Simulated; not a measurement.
Relaxation of Mo3S2 (start arrangement: trigonal bipyramid, atoms in the order S-S-Mo-Mo-Mo). Method: B3LYP (VWN5)-D3(BJ)/def2-TZVP with def2 ECPs, restricted.

Input:
```yaml
crystal:
  periodic: [false, false, false]
  atoms:
    - { symbol: S, position_ang: [1.5009, 0.0, 0.0] }
    - { symbol: S, position_ang: [-0.7505, 1.2998, 0.0] }
    - { symbol: Mo, position_ang: [-0.7505, -1.2998, 0.0] }
    - { symbol: Mo, position_ang: [0.0, 0.0, 2.1318] }
    - { symbol: Mo, position_ang: [0.0, 0.0, -2.1318] }
basis:
  gaussian: { orbitals: def2-TZVP }
hamiltonian:
  xc: b3lyp5
  dispersion: d3bj
magnetization:
  spin_polarized: false
relax:
  f_tol: 0.004
  max_steps: 150
  escape_saddle: false
```

Output:

```
[...]
integrals: 0.18 GiB planned
1655 factors; their error is unknown
mean field: 1.49 GiB planned
mean field evaluation 1: about -27220.2011 eV, gradient 5.7e1 eV
mean field evaluation 2: about -27129.0505 eV, gradient 1.7e2 eV
mean field evaluation 4: about -27225.9214 eV, gradient 2.9e1 eV
mean field evaluation 8: about -27223.1444 eV, gradient 5.1e1 eV
mean field evaluation 16: about -27228.3916 eV, gradient 3.1e-1 eV
mean field evaluation 32: about -27229.0269 eV, gradient 3.5e-5 eV
mean field evaluation 64: about -27228.9987 eV, gradient 5.3e-1 eV
mean field -27229.02694962 eV, -1000.6482839012 hartree, gradient 1.4e-5 eV, S^2 0.000000; 7 other end points of the search recorded, 0 dependent functions left out
the calculation of the forces begins
reference -27229.02717622 eV, -1000.6482922287 hartree; 37, 37 occupied and 157, 157 virtual orbitals, 1655 factors
relax step   1: F+E_penalty+E_count = -27229.98201821 eV  Δ(F+E_penalty+E_count) = +0.000e0 eV  max|allowed force component| = 6.024e0 eV/Å  Δτ_max = 0.0000 Å  (482 SCF iters, accepted)
these checks for a lower state are left out or cut short: starts, cluster_reference, orbital_swaps, neighbouring_geometries, increment
integrals: 0.18 GiB planned
1655 factors; their error is unknown
mean field: 1.50 GiB planned
mean field evaluation 96: about -27231.7170 eV, gradient 1.2e-3 eV
mean field -27231.71702170 eV, -1000.7471422268 hartree, gradient 1.3e-5 eV, S^2 0.000000; 0 other end points of the search recorded, 0 dependent functions left out
the calculation of the forces begins
reference -27231.71724347 eV, -1000.7471503767 hartree; 37, 37 occupied and 157, 157 virtual orbitals, 1655 factors
relax step   2: F+E_penalty+E_count = -27232.69697556 eV  Δ(F+E_penalty+E_count) = -2.715e0 eV  max|allowed force component| = 3.263e0 eV/Å  Δτ_max = 0.1950 Å  (111 SCF iters, accepted)
these checks for a lower state are left out or cut short: starts, cluster_reference, orbital_swaps, neighbouring_geometries, increment
integrals: 0.18 GiB planned
1655 factors; their error is unknown
mean field: 1.50 GiB planned
mean field -27233.17968076 eV, -1000.8008939557 hartree, gradient 3.5e-5 eV, S^2 0.000000; 0 other end points of the search recorded, 0 dependent functions left out
the calculation of the forces begins
reference -27233.17990330 eV, -1000.8009021341 hartree; 37, 37 occupied and 157, 157 virtual orbitals, 1655 factors
relax step   3: F+E_penalty+E_count = -27234.16874664 eV  Δ(F+E_penalty+E_count) = -1.472e0 eV  max|allowed force component| = 1.163e0 eV/Å  Δτ_max = 0.1949 Å  (71 SCF iters, accepted)
these checks for a lower state are left out or cut short: starts, cluster_reference, orbital_swaps, neighbouring_geometries, increment
integrals: 0.18 GiB planned
1655 factors; their error is unknown
mean field: 1.50 GiB planned
mean field -27233.66572696 eV, -1000.8187558242 hartree, gradient 1.7e-5 eV, S^2 0.000000; 0 other end points of the search recorded, 0 dependent functions left out
the calculation of the forces begins
reference -27233.66594893 eV, -1000.8187639815 hartree; 37, 37 occupied and 157, 157 virtual orbitals, 1655 factors
relax step   4: F+E_penalty+E_count = -27234.65253826 eV  Δ(F+E_penalty+E_count) = -4.838e-1 eV  max|allowed force component| = 2.902e-1 eV/Å  Δτ_max = 0.1993 Å  (74 SCF iters, accepted)
these checks for a lower state are left out or cut short: starts, cluster_reference, orbital_swaps, neighbouring_geometries, increment
integrals: 0.18 GiB planned
1655 factors; their error is unknown
mean field: 1.50 GiB planned
mean field evaluation 128: about -27233.4344 eV, gradient 5.9e0 eV
mean field -27233.69085399 eV, -1000.8196792253 hartree, gradient 1.8e-5 eV, S^2 0.000000; 0 other end points of the search recorded, 0 dependent functions left out
the calculation of the forces begins
reference -27233.69107537 eV, -1000.8196873609 hartree; 37, 37 occupied and 157, 157 virtual orbitals, 1655 factors
relax step   5: F+E_penalty+E_count = -27234.67720687 eV  Δ(F+E_penalty+E_count) = -2.467e-2 eV  max|allowed force component| = 6.011e-2 eV/Å  Δτ_max = 0.0469 Å  (89 SCF iters, accepted)
these checks for a lower state are left out or cut short: starts, cluster_reference, orbital_swaps, neighbouring_geometries, increment
integrals: 0.18 GiB planned
1655 factors; their error is unknown
mean field: 1.50 GiB planned
mean field -27233.69165913 eV, -1000.8197088140 hartree, gradient 4.7e-6 eV, S^2 0.000000; 0 other end points of the search recorded, 0 dependent functions left out
the calculation of the forces begins
reference -27233.69188050 eV, -1000.8197169491 hartree; 37, 37 occupied and 157, 157 virtual orbitals, 1655 factors
relax step   6: F+E_penalty+E_count = -27234.67777407 eV  Δ(F+E_penalty+E_count) = -5.672e-4 eV  max|allowed force component| = 1.836e-2 eV/Å  Δτ_max = 0.0074 Å  (78 SCF iters, accepted)
these checks for a lower state are left out or cut short: starts, cluster_reference, orbital_swaps, neighbouring_geometries, increment
integrals: 0.18 GiB planned
1655 factors; their error is unknown
mean field: 1.50 GiB planned
mean field evaluation 160: about -27233.6919 eV, gradient 1.3e-5 eV
mean field -27233.69186276 eV, -1000.8197162972 hartree, gradient 1.3e-5 eV, S^2 0.000000; 0 other end points of the search recorded, 0 dependent functions left out
the calculation of the forces begins
reference -27233.69208417 eV, -1000.8197244339 hartree; 37, 37 occupied and 157, 157 virtual orbitals, 1655 factors
relax step   7: F+E_penalty+E_count = -27234.67782201 eV  Δ(F+E_penalty+E_count) = -4.794e-5 eV  max|allowed force component| = 4.481e-3 eV/Å  Δτ_max = 0.0016 Å  (75 SCF iters, accepted)
these checks for a lower state are left out or cut short: starts, cluster_reference, orbital_swaps, neighbouring_geometries, increment
integrals: 0.18 GiB planned
1655 factors; their error is unknown
mean field: 1.50 GiB planned
mean field -27233.69184673 eV, -1000.8197157080 hartree, gradient 1.3e-5 eV, S^2 0.000000; 0 other end points of the search recorded, 0 dependent functions left out
the calculation of the forces begins
reference -27233.69206814 eV, -1000.8197238445 hartree; 37, 37 occupied and 157, 157 virtual orbitals, 1655 factors
relax step   8: F+E_penalty+E_count = -27234.67782300 eV  Δ(F+E_penalty+E_count) = -9.899e-7 eV  max|allowed force component| = 3.014e-5 eV/Å  Δτ_max = 0.0002 Å  (78 SCF iters, accepted)
integrals: 0.18 GiB planned
1655 factors; their error is unknown
mean field: 1.50 GiB planned
mean field evaluation 192: about -27233.5137 eV, gradient 2.1e-1 eV
mean field evaluation 224: about -27232.3342 eV, gradient 1.3e-1 eV
mean field evaluation 256: about -27232.4547 eV, gradient 4.5e0 eV
mean field evaluation 288: about -27233.5716 eV, gradient 1.7e0 eV
mean field -27233.69184673 eV, -1000.8197157080 hartree, gradient 1.5e-5 eV, S^2 0.000000; 12 other end points of the search recorded, 0 dependent functions left out
the calculation of the forces begins
reference -27233.69206814 eV, -1000.8197238445 hartree; 37, 37 occupied and 157, 157 virtual orbitals, 1655 factors
Total energy: -27234.67804441 eV, -1000.8559578041 hartree
Atom 0 at     1.656276    -0.500593     0.000000 Å, force    -0.000004     0.000014    -0.000000 eV/Å
Atom 1 at    -1.261696     1.184097    -0.000000 Å, force     0.000030     0.000009     0.000000 eV/Å
Atom 2 at    -0.669277    -1.159183    -0.000000 Å, force     0.000015    -0.000001    -0.000000 eV/Å
Atom 3 at     0.137299     0.237840     1.649257 Å, force    -0.000021    -0.000011     0.000026 eV/Å
Atom 4 at     0.137299     0.237840    -1.649257 Å, force    -0.000021    -0.000011    -0.000026 eV/Å
Dipole moment:    -0.130977    -0.226858    -0.000000 e Å
```

Vibrations at the relaxed geometry, end of the output:

```
the calculation of the forces begins
reference -27233.69204448 eV, -1000.8197229750 hartree; 37, 37 occupied and 157, 157 virtual orbitals, 1655 factors
WARN: phonons: modes at or below zero, which the zero-point energy, F, S and C_V leave out: 1, the lowest at -28.51 cm⁻¹ …
Total energy: -27234.67804441 eV, -1000.8559578041 hartree
Atom 0 at     1.656276    -0.500594     0.000000 Å, force    -0.000006     0.000022    -0.000000 eV/Å
Atom 1 at    -1.261696     1.184097     0.000000 Å, force     0.000022     0.000006     0.000000 eV/Å
Atom 2 at    -0.669277    -1.159183     0.000000 Å, force     0.000004     0.000007     0.000000 eV/Å
Atom 3 at     0.137299     0.237840     1.649256 Å, force    -0.000010    -0.000018     0.000029 eV/Å
Atom 4 at     0.137299     0.237840    -1.649256 Å, force    -0.000010    -0.000018    -0.000029 eV/Å
Dipole moment:    -0.130977    -0.226858    -0.000000 e Å
Vibrations: -28.51 144.81 158.34 258.20 300.18 308.48 323.05 371.48 441.85 cm⁻¹, zero-point energy 0.142978 eV
```

Outcome: the network of the start is kept, and the end is three-dimensional, 8 bonds (2 Mo with 3 neighbours, 1 Mo with 4 neighbours, 2 S with 3 neighbours); not proven a minimum (small imaginary modes left: 28i cm⁻¹). Spin–orbit coupling is left out, which matters for heavy atoms. The multiplicity was held at 1; other spin states were not compared, and one may lie lower. Another start of this set ends 44.5 kcal/mol lower at this level (three-dimensional, 8 bonds (1 Mo with 3 neighbours, 2 Mo with 4 neighbours, 1 S with 2 neighbours, 1 S with 3 neighbours); Cs). Bonds are judged by distance (1.2 times the sum of covalent radii, 1.32 for bridging hydrogen, 1.5 where pieces are held stiffly; atoms across a flat four-ring of two O, N, S or halogen bridges, and doubly bridged s-block atoms, are not joined).
